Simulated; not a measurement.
Reactions of H4OSiZn (`[OH][Zn][SiH3]`).

Program: an electronic-structure code. Geometries: PBE0-D4/def2-TZVP. ΔE: electronic, gas phase. CBS: MP2 limit from def2 TZ/QZ plus the TZ coupled-cluster correction, frozen cores. This one scheme is used for every species. Elements past krypton have def2 core potentials. For Se, Zr outer-core shells are correlated without core-valence functions, which leaves a few kJ/mol of doubt a bond. Scalar relativity is left out up to krypton. Each species was taken in one conformer, which may not be the lowest. Close contacts that the SMILES don't draw, and that count in the energies: Cl···Al 2.59 Å in `[OH][Al]([F])[CH2]Cl`.

**Question.** Order these by ΔE at CCSD(T)/CBS, lowest first. (An estimate is asked.)
A. `[OH][Zn][SiH3]` + `[F][Zr]([F])([Cl])[SeH]` → `[SiH3][Zn][Cl]` + `[OH][Zr]([F])([F])[SeH]`
B. `[OH][Zn][SiH3]` + `CC([SeH])=C=N` → `[OH][Zn][SeH]` + `CC([SiH3])=C=N`
C. `[OH][Zn][SiH3]` + `C[S][AlH][Cl]` → `[SiH3][AlH][Cl]` + `C[S][Zn][OH]`
D. `[OH][Zn][SiH3]` + BH₃ → `[BH2][Zn][SiH3]` + H₂O
E. `[OH][Zn][SiH3]` + NH₃ → `[NH2][Zn][OH]` + SiH₄
F. `[OH][Zn][SiH3]` + `O[SiH3]` → `[OH][Zn][O][SiH3]` + SiH₄
G. `[OH][Zn][SiH3]` + `[OH][Al]([F])[CH2]Cl` → `[OH][Zn][CH2]Cl` + `[OH][Al]([F])[SiH3]`
H. `[OH][Zn][SiH3]` + CH₃SH → `C[S][Zn][OH]` + SiH₄

**Answer.** B (-136.7 kJ/mol), A (-76.2 kJ/mol), H (-49.1 kJ/mol), F (-24.4 kJ/mol), E (+21.7 kJ/mol), G (+38.1 kJ/mol), C (+58.0 kJ/mol), D (+77.2 kJ/mol).

Largest T1 diagnostic: 0.017, for `[NH2][Zn][OH]`.

Wall-clock times of runs on species here (3 to 12 atoms): PBE0-D4/def2-TZVP relaxation (22 runs), 0.8 s to 4.5 min each on 2 to 4 threads, plus one NVIDIA H100 GPU for one of the runs; PBE0-D4/def2-TZVP vibrational analysis (19 runs), 0.8 s to 2.7 min each on 2 to 4 threads. They ran on various AMD EPYC, Arm Neoverse and Intel Xeon processors (where recorded). Some hosts and some GPUs were shared, so the times are rough. The program was a development build.
